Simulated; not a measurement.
All-electron atom: Es in [Rn] 5f11 7s1 7p1 (not the ground configuration).

All-electron calculation, scalar-relativistic Kohn-Sham, SCAN, spin-polarised, spherical densities, finite nucleus; open shells are filled with parallel spins first (spin-orbit coupling, left out, can overturn this in heavy ions); meta-GGA in the generalised Kohn-Sham scheme; Fermi nuclear charge, rms radius 5.85 fm (estimated from 0.836 A^(1/3) + 0.57 fm). Program: a radial shooting solver on a logarithmic mesh with Libxc functionals.

Energy parts (eV):
| part | energy |
|---|---|
| total | -919730.23 |
| kinetic | 1117754.34 |
| electron-nucleus | -2361421.55 |
| Hartree | 338672.79 |
| exchange-correlation | -14735.81 |

Orbitals (lengths in bohr, moments of r in powers of bohr; <r^-3> diverges for s and p1/2; r(max) is where P^2 peaks):
| orbital | occ. | eigenvalue (eV) | <r^-3> | r(max) | <r> |
|---|---|---|---|---|---|
| 1s up | 1 | -139132.0 | - | 0.007062 | 0.01220 |
| 1s down | 1 | -139132.0 | - | 0.007062 | 0.01220 |
| 2s up | 1 | -26815.94 | - | 0.04294 | 0.05112 |
| 2s down | 1 | -26815.90 | - | 0.04294 | 0.05112 |
| 2p up | 3 | -21651.15 | 65380 | 0.03756 | 0.04872 |
| 2p down | 3 | -21651.11 | 65380 | 0.03756 | 0.04872 |
| 3s up | 1 | -6944.533 | - | 0.1221 | 0.1321 |
| 3s down | 1 | -6944.184 | - | 0.1221 | 0.1321 |
| 3p up | 3 | -5530.301 | 16340 | 0.1268 | 0.1381 |
| 3p down | 3 | -5529.894 | 16340 | 0.1268 | 0.1381 |
| 3d up | 5 | -4435.433 | 1684 | 0.1042 | 0.1263 |
| 3d down | 5 | -4435.058 | 1684 | 0.1042 | 0.1263 |
| 4s up | 1 | -1852.367 | - | 0.2712 | 0.2840 |
| 4s down | 1 | -1852.072 | - | 0.2713 | 0.2840 |
| 4p up | 3 | -1390.523 | 4468 | 0.2932 | 0.3089 |
| 4p down | 3 | -1390.270 | 4467 | 0.2933 | 0.3089 |
| 4d up | 5 | -971.5016 | 426.5 | 0.2958 | 0.3196 |
| 4d down | 5 | -971.1876 | 426.5 | 0.2959 | 0.3196 |
| 4f up | 7 | -546.4509 | 97.90 | 0.2539 | 0.3102 |
| 4f down | 7 | -545.9455 | 97.90 | 0.2539 | 0.3101 |
| 5s up | 1 | -425.7034 | - | 0.5535 | 0.5791 |
| 5s down | 1 | -424.2238 | - | 0.5532 | 0.5785 |
| 5p up | 3 | -278.8588 | 1132 | 0.6197 | 0.6545 |
| 5p down | 3 | -277.0031 | 1136 | 0.6188 | 0.6542 |
| 5d up | 5 | -136.0035 | 91.32 | 0.6901 | 0.7562 |
| 5d down | 5 | -133.9983 | 91.40 | 0.6890 | 0.7569 |
| 5f up | 7 | -7.1305 | 10.56 | 0.8483 | 1.149 |
| 5f down | 4 | -5.3444 | 10.39 | 0.8517 | 1.162 |
| 6s up | 1 | -60.0388 | - | 1.168 | 1.287 |
| 6s down | 1 | -59.0691 | - | 1.164 | 1.284 |
| 6p up | 3 | -27.1806 | 158.9 | 1.423 | 1.640 |
| 6p down | 3 | -25.9593 | 161.1 | 1.425 | 1.637 |
| 7s up | 1 | -5.6538 | - | 3.185 | 3.742 |
| 7p up | 1 | -1.9086 | 9.017 | 4.808 | 5.667 |

The highest occupied level is 7p up at -1.909 eV. The spin density at the nucleus is 210.0 e/bohr^3 (1s 0.7, 2s -3.0, 3s -14.3, 4s 15.5, 5s -54.4, 6s -7.6, 7s 273.1). Spin moment in Bohr magnetons: 5. The density falls to 0.001 e/bohr^3 at r = 5.21 bohr.

Empty levels of this run are not shown, since the potential may be unsettled where no density lies.

Time and hardware: the run behind this took 0.26 s on one thread (processor not recorded).
